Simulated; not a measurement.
Ni2+, 26 electrons, occupied as [Ar] 3d8 (the NIST ground configuration).

All-electron calculation, scalar-relativistic Kohn-Sham, PBEsol, spin-polarised, spherical densities, finite nucleus; open shells are filled with parallel spins first; Fermi nuclear charge, rms radius 3.7757 fm. Program: a radial shooting solver on a logarithmic mesh with Libxc functionals.

Energy parts (hartree):
total: -1518.29014
kinetic: 1539.23361
electron-nucleus: -3627.08063
Hartree: 631.09960
exchange-correlation: -61.54272

Orbitals (lengths in bohr, moments of r in powers of bohr; r(90%) holds 90 % of the orbital's charge):
orbital  occ.  eigenvalue (hartree)  r(90%)       <r^4>
1s up       1             -302.2244  0.0967  0.00003992
1s down     1             -302.2243  0.0967  0.00003992
2s up       1             -36.77016   0.380    0.008766
2s down     1             -36.72819   0.379    0.008738
2p up       3             -31.74362   0.353    0.006585
2p down     3             -31.71190   0.352    0.006557
3s up       1              -4.82925    1.11      0.6546
3s down     1              -4.74658    1.11      0.6608
3p up       3              -3.37712    1.20      0.9021
3p down     3              -3.29598    1.21      0.9176
3d up       5              -1.07506    1.66       3.647
3d down     3              -0.99972    1.71       4.138
4s up       0              -0.79927    3.44       59.09
4s down     0              -0.77449    3.50       63.30
4p up       0              -0.55146    4.19       129.3
4p down     0              -0.53438    4.28       140.4

The highest occupied level is 3d down at -27.204 eV. The electron density at the nucleus is 1.973e+04 e/bohr^3 (large components only). Spin moment in Bohr magnetons: 2. Summed over all electrons, <r^2> = 15.84 bohr^2, which gives a Langevin (diamagnetic) susceptibility term of -12.5 x 10^-6 cm^3/mol. For comparison, the ionisation energy in NIST's Atomic Spectra Database is 35.19 eV (measured). In exact Kohn-Sham theory the highest level is minus the ionisation energy, but local and semilocal functionals leave it too shallow, through self-interaction and a potential that decays too fast; potentials with the right tail come closer. The density falls to 0.001 e/bohr^3 at r = 2.96 bohr.

Cost: the run behind this took 0.16 s of wall time on one thread (processor not recorded).
